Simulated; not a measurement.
Results of a calculation; reference values are marked as such.
How relativity changes the ionisation of neutral thorium ([Rn] 6d2 7s2) to Th+ ([Rn] 6d1 7s2). Spin-unpolarised spherical Kohn-Sham, LDA (Slater exchange, Perdew-Wang correlation), point nucleus unless stated (finite: rms radius 5.7848 fm), a radial shooting solver on a logarithmic mesh with Libxc functionals. A level marked "c x" has the speed of light scaled by that factor and shares open shells by 2j + 1; other Dirac levels either fill j = l - 1/2 first or share by 2j + 1.

| level | E(Th) (hartree) | E(Th+) (hartree) | IE (eV) | HOMO | <r> HOMO (bohr) |
|---|---|---|---|---|---|
| non-rel. | -24353.7957 | -24353.5006 | 8.032 | 7s | 4.581 |
| scalar-rel. | -26434.2565 | -26434.0235 | 6.342 | 6d | 3.145 |
| scalar-rel., finite nucleus | -26420.1657 | -26419.9324 | 6.349 | 6d | 3.144 |
| Dirac, 2j+1 shares | -26523.0415 | -26522.8088 | 6.334 | 6d5/2 | 3.226 |
| Dirac, low j first | -26523.0644 | -26522.8227 | 6.577 | 6d3/2 | 3.077 |
| Dirac, 2j+1 shares, finite nucleus | -26508.6952 | -26508.4622 | 6.340 | 6d5/2 | 3.225 |
| Dirac, c x 0.85 | -27774.9736 | -27774.7667 | 5.630 | 6d5/2 | 3.429 |
| Dirac, c x 1.25 | -25611.2199 | -25610.9639 | 6.965 | 6d5/2 | 3.078 |
| Dirac, c x 3 | -24547.4461 | -24547.1576 | 7.851 | 7s1/2 | 4.530 |

NIST Atomic Spectra Database: 6.307 eV (measured). The relativistic part of the total energy of Th is -2155 hartree (Dirac, 2j+1 shares, finite nucleus), 8.8 % of the non-relativistic value. Spin polarisation and multiplet splitting of open shells are left out at every level.

Beside tabulated values, note that relativity, absent from the non-relativistic runs, is large for the heavy elements, and spin-unpolarised runs miss the spin-polarisation part of the exchange energy of open shells, and scalar-relativistic runs lack spin-orbit coupling.

Time and hardware: 18 timed runs behind this took 0.1 to 0.22 s of wall time each (median 0.16 s), on one thread (processor not recorded).
